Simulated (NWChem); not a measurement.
|  | SMILES | formula | geometry optimised at |
|---|---|---|---|
| A | [F][Ge]([Cl])([NH2])[Cl] | GeNH2Cl2F | PBE-D3(BJ)/def2-SVP |
| B | C[Se]S | CH4SSe | PBE0/def2-SVP |
| C | N[SiH](O)F | SiNH4OF | PBE0/def2-SVP |
| D | ClBI | BHICl | PBE-D3(BJ)/def2-SVP |

Problem. Rank by dipole moment, lowest first, as NWChem gives it at HCTH/407/def2-SVP; def2 core potentials past Kr. Flexible species stand in one conformer each, which need not be the lowest.

Solution. D (0.15 D), C (0.89 D), B (1.65 D), A (3.03 D)
